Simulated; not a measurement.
A set of 12 reactions (ligand exchange), with CCSD(T)/CBS values in kJ/mol:

```
                                                                                reaction      ΔE
                              `F[Si]Cl` + `[SiH3]N[SiH3]` → `F[Si]N([SiH3])[SiH3]` + HCl    16.4
                                   `FCSC[SiH3]` + `N[SiH2]S` → `N[SiH2]S[SiH3]` + `CSCF`   -70.5
                                       `C#C[SiH2][GaH2]` + PH₃ → `P[SiH2][GaH2]` + `C#C`    12.1
           `NB[Se][SiH3]` + `[OH][In]([OH])[SH]` → `[OH][In]([SH])[O][SiH3]` + `NB[SeH]`   -46.1
                               `OC(O)[SiH2][SiH3]` + `O=CO` → `O=CO[SiH2][SiH3]` + `OCO`  -107.0
                           `C#C[SiH2][AlH2]` + `[SiH3]S` → `C#C[SiH2]S[SiH3]` + `[AlH3]`   -61.9
`C[Se][Ti]([OH])([F])[F]` + `O=C/C=C\O` → `[OH][Ti-]1([F])([F])[O]C=CC=[O+]1` + `C[SeH]`   -66.2
                       `[Cl][SnH2][GeH3]` + `[SiH3]S` → `[SiH3][S][GeH3]` + `[Cl][SnH3]`     1.7
                    `[NH2][Hf]([F])([Cl])[Cl]` + HCl → `[NH2][Hf]([Cl])([Cl])[Cl]` + H–F    12.7
                                  `[OH][Sn][Cl]` + `O[SiH3]` → `[OH][Sn][O][SiH3]` + HCl    35.8
                                          `OB(F)[SiH2]S` + CH₃OH → `CO[SiH2]B(O)F` + H₂S   -35.4
                                  `[SiH3]B1OCO1` + `CC[TeH]` → `CC[Te][SiH3]` + `B1OCO1`   -78.5
```

Computed with an electronic-structure code on PBE0-D4/def2-TZVP structures; ΔE is electronic, products minus reactants. CCSD(T)/CBS is the MP2 limit (def2-TZVPP, def2-QZVPP) plus CCSD(T) − MP2 in def2-TZVPP, frozen cores. This one scheme is used for every species. DFT in def2-TZVPP. B3LYP here is the variant with VWN-RPA as its local correlation; programs differ in this. Elements past krypton have def2 core potentials. For Ga, Ge, Hf, In, Se, Sn, Te, Ti outer-core shells are correlated without core-valence functions, which leaves a few kJ/mol of doubt a bond. Scalar relativity is left out up to krypton. Each species was taken in one conformer, which may not be the lowest.

Problem. Give the mean, mean absolute and largest difference (level minus CCSD(T)/CBS, kJ/mol) for: PBE-D4, PBE0-D4, B3LYP-D4, ωB97X-V, ωB97M-V, r2SCAN, PBE0, B3LYP, HF/def2-TZVPP, SCS-MP2/def2-TZVPP, CCSD(T)/def2-TZVPP, MP2/def2-QZVPP, SCS-MP2/def2-QZVPP, CCSD/CBS(def2). (Best estimate.)

Solution. The program gave:
| level | mean | mean absolute | largest |
| --- | --- | --- | --- |
| PBE-D4 | 9.0 | 9.9 | 23.2 |
| PBE0-D4 | 5.4 | 6.8 | 12.4 |
| B3LYP-D4 | 2.6 | 3.2 | 10.0 |
| ωB97X-V | 1.9 | 3.9 | 13.7 |
| ωB97M-V | 1.5 | 3.3 | 10.1 |
| r2SCAN | 4.0 | 5.0 | 10.9 |
| PBE0 | 7.6 | 8.6 | 15.1 |
| B3LYP | 6.6 | 7.6 | 17.1 |
| HF/def2-TZVPP | -4.1 | 12.8 | -38.3 |
| SCS-MP2/def2-TZVPP | -1.5 | 4.7 | 8.7 |
| CCSD(T)/def2-TZVPP | 0.1 | 3.6 | 7.8 |
| MP2/def2-QZVPP | -1.5 | 5.0 | 17.3 |
| SCS-MP2/def2-QZVPP | -1.7 | 4.4 | -8.4 |
| CCSD/CBS(def2) | -0.5 | 2.2 | -9.1 |

The largest T1 diagnostic in the set is 0.023, for `[OH][Ti-]1([F])([F])[O]C=CC=[O+]1` (customary mark 0.02).

CCSD(T)/CBS is a level of theory with its own doubt, and the functionals carry their triple-zeta basis error, so these figures describe this set and don't rank the functionals.

Wall times of runs on species here (2 to 13 atoms): PBE-D4/def2-TZVPP single point (45 runs), 0.2 to 5.5 s each on 2 to 4 threads, plus one NVIDIA H100 GPU for 2 of the runs; B3LYP-D4/def2-TZVPP single point (45 runs), 0.25 to 10 s each on 2 to 4 threads, plus one NVIDIA H100 GPU for 2 of the runs; wB97X-V/def2-TZVPP single point (45 runs), 0.4 to 17 s each on 2 to 4 threads, plus one NVIDIA H100 GPU for 2 of the runs; wB97M-V/def2-TZVPP single point (45 runs), 0.55 to 24 s each on 2 to 4 threads, plus one NVIDIA H100 GPU for 2 of the runs; PBE0-D4/def2-TZVP relaxation (45 runs), 0.6 s to 2.5 min each on 2 to 4 threads, plus one NVIDIA H100 GPU for 2 of the runs; PBE0-D4/def2-TZVP vibrational analysis (35 runs), 1.2 s to 5.2 min each on 2 to 4 threads, plus one NVIDIA H100 GPU for one of the runs. They ran on various AMD EPYC, Arm Neoverse and Intel Xeon processors (where recorded). Some hosts and some GPUs were shared, so the times are rough. The program was a development build.
